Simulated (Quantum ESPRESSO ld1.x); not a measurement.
The numbers below are computed, except where a source is named.
Task: All-electron atom: the uranium ion U84+ in [He] 2s2 2p4. Level of theory: scalar-relativistic Kohn-Sham, LDA (Slater exchange, Perdew-Zunger correlation), spin-polarised, spherical densities, point nucleus; open shells are filled with parallel spins first (ld1.x of Quantum ESPRESSO 7.5). Some entries of the table are withheld. Estimate them.

orbital  occ.  eigenvalue (Ry)  <r> (bohr)  r(max) (bohr)
1s up       1         -9245.85     0.01362         0.0081
1s down     1         -9242.37     0.01362         0.0081
2s up       1              (1)     0.05611          0.048
2s down     1              (2)     0.05616          0.048
2p up       3         -1986.21     0.05189          0.040
2p down     1         -1980.38     0.05196          0.041

Result: 
(1) 2s up eigenvalue (Ry): -2250.43
(2) 2s down eigenvalue (Ry): -2245.26

Time and hardware: the calculation behind this took 0.55 s (wall time) on one thread (processor not recorded).
